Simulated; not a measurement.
Values are calculated unless marked as measured or tabulated.
Kinetic energies: the exact non-interacting value of the Kohn-Sham orbitals and orbital-free approximations, as 100 (|E| - |E exact|)/|E exact|, negative where the magnitude is too small. Species: Mc [Rn] 5f14 6d10 7s2 7p3; Kr [Kr]; Cd2+ [Kr] 4d10; Bi [Hg] 6p3. Code: a radial shooting solver on a logarithmic mesh with Libxc functionals. Model: non-relativistic Kohn-Sham, PBE, spin-polarised, spherical densities, point nucleus. Every spin shell is full or empty, so the densities are truly spherical. Functionals are evaluated on that one density, not self-consistently.

functional	Mc	Kr	Cd2+	Bi
exact (hartree)	43582.6	2751.84	5463.91	20094.7
Thomas-Fermi	-4.10	-5.87	-5.35	-4.55
LC94	+0.04	+0.04	+0.08	+0.03
APBEK	+0.05	+0.12	+0.13	+0.05
revAPBEK	+0.16	+0.33	+0.31	+0.19
Perdew 92	-0.62	-0.71	-0.66	-0.66
Thakkar	-0.87	-0.48	-0.55	-0.78
Pearson	-0.74	-1.06	-0.92	-0.82
LKT	+13.89	+21.78	+19.51	+15.70
PG1	+10.79	+17.20	+15.34	+12.23
DePristo-Kress	-0.21	-0.07	-0.08	-0.19

Timing: 4 timed runs behind this took 0.13 to 0.26 s of wall time each, on one thread (processor not recorded).
